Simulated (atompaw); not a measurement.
How hard is this Po (Z = 84) PAW (atompaw) potential?

* Element: polonium
* Generator: atompaw 4.2.0.5
* Type: PAW
* Functional: PBE
* Relativity: scalar-relativistic
* Frozen core: [Kr] 4d10 4f14
* Valence charge: 24
* Reference configuration: 5s2 5p6 5d10 6s2 6p3 (charge +1)
* Partial waves: 5s (bound): rc 1.35 bohr; 6s (bound): rc 1.35 bohr; 5p (bound): rc 1.35 bohr; 6p (bound): rc 1.35 bohr; 5d (bound): rc 1.35 bohr; 5d channel at 0.2 Ry: rc 1.30 bohr
* Local potential: bessel scheme, radius 1.30 bohr
* Core correction: smooth core density matched at 1.25 bohr
* Augmentation charge: besselshape compensation charge, radius 1.05 bohr; PAW radius 1.35 bohr; waves and projectors: custom rrkj gramschmidtortho

The pseudo-atom Hamiltonian at the reference potential is diagonalised in spherical Bessel functions j_l(qr) that vanish at 20 bohr, with q² up to the cutoff. All-electron valence levels (Ry): 5s -13.2656, 6s -1.8362, 5p -8.4349, 6p -0.9533, 5d -3.0699.

Problem. How do the lowest levels (Ry) of each channel move with the cutoff, and are there ghosts?

Solution.

```tsv
cutoff (Ry)	s #1	s #2	s #3	p #1	p #2	d #1	d #2	f #1	f #2	Σ f·Δε (mRy)
8	-11.5372	-1.2966	-0.2964	-5.3555	-0.5547	-0.9422	-0.1592	-0.0619	0.0251	45487.6
12	-12.5899	-1.5211	-0.3319	-6.8513	-0.6834	-1.4598	-0.1881	-0.0622	0.0242	28397.3
21	-13.1885	-1.7222	-0.3625	-8.1040	-0.8296	-2.3924	-0.2275	-0.0624	0.0234	9516.4
30	-13.2576	-1.7834	-0.3718	-8.3774	-0.8856	-2.8156	-0.2446	-0.0625	0.0231	3215.5
40	-13.2640	-1.8222	-0.3780	-8.4267	-0.9127	-3.0219	-0.2539	-0.0625	0.0231	685.5
50	-13.2647	-1.8339	-0.3801	-8.4336	-0.9352	-3.0633	-0.2562	-0.0625	0.0231	137.4
70	-13.2655	-1.8359	-0.3806	-8.4344	-0.9523	-3.0692	-0.2567	-0.0625	0.0231	17.3
90	-13.2655	-1.8360	-0.3806	-8.4349	-0.9529	-3.0697	-0.2568	-0.0625	0.0231	6.3
110	-13.2656	-1.8362	-0.3806	-8.4349	-0.9532	-3.0700	-0.2568	-0.0625	0.0231	2.2
160	-13.2656	-1.8362	-0.3806	-8.4350	-0.9533	-3.0701	-0.2568	-0.0625	0.0231	0.6
200	-13.2656	-1.8362	-0.3806	-8.4350	-0.9533	-3.0701	-0.2568	-0.0625	0.0231	0.3
400	-13.2656	-1.8362	-0.3806	-8.4350	-0.9533	-3.0701	-0.2568	-0.0625	0.0231	0.0
```

Result: no extra level below or beside the all-electron valence levels (s, p, d, f tested); 10 mRy is reached at 90 Ry and 1 mRy at 160 Ry.

Time and hardware: the atompaw run behind this took 11 s of wall time on one thread (processor not recorded).
